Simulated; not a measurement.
Input (RI-MP2/aug-cc-pVQZ):
A basis named .json is the Basis Set Exchange file of that set.

Input:
```yaml
crystal:
  periodic: [false, false, false]
  atoms:
    - {symbol: C, position_ang: [-1.80766745, -0.12541184, 0.05783242]}
    - {symbol: C, position_ang: [-0.64325662, -1.09471643, 0.03534137]}
    - {symbol: C, position_ang: [0.66971766, -0.81910144, -0.00925837]}
    - {symbol: C, position_ang: [1.11178125, 0.50812232, -0.04162774]}
    - {symbol: N, position_ang: [1.62036726, 1.56467281, -0.07225544]}
    - {symbol: H, position_ang: [-1.45419284, 0.90727546, 0.03235136]}
    - {symbol: H, position_ang: [-2.48054554, -0.27739282, -0.79844251]}
    - {symbol: H, position_ang: [-2.42606234, -0.25270018, 0.95808535]}
    - {symbol: H, position_ang: [-0.96521916, -2.14324777, 0.06006774]}
basis:
  gaussian:
    orbitals: aug-cc-pVQZ
    fitting: {mean_field: def2-universal-jkfit, correlation: aug-cc-pVQZ-RIFIT.json}
total_charge: -1
magnetization: {spin_polarized: false}
correlation: {method: mp2, electrons: outside_noble_gas}
```

Output:

```
Functional definition: HF
integrals: 1.22 GiB planned
449 factors; integrals over basis functions are off by at most 4.0e0 eV
mean field: 2.64 GiB planned
mean field evaluation 1: about -5664.1250 eV, gradient 3.2e1 eV
mean field evaluation 2: about -5666.5413 eV, gradient 1.9e1 eV
mean field evaluation 4: about -5667.3122 eV, gradient 1.9e0 eV
mean field evaluation 8: about -5667.3277 eV, gradient 3.2e-6 eV
mean field -5667.32772508 eV, -208.2704524440 hartree, gradient 3.1e-6 eV, S^2 0.000000; 0 other end points of the search recorded, 0 dependent functions left out; unrestricted orbitals would lower it
5 core orbitals not correlated
1160 factors; their error is unknown
reference -5667.32772508 eV, -208.2704524440 hartree; 13, 13 occupied and 566, 566 virtual orbitals, 1160 factors
second order -24.62250216 eV of doubles, -0.00000000 eV of singles
Total energy: -5691.95022724 eV, -209.1753127085 hartree
```

It need not be the lowest isomer of its formula. Whether it binds its extra electron was not tested at this geometry.
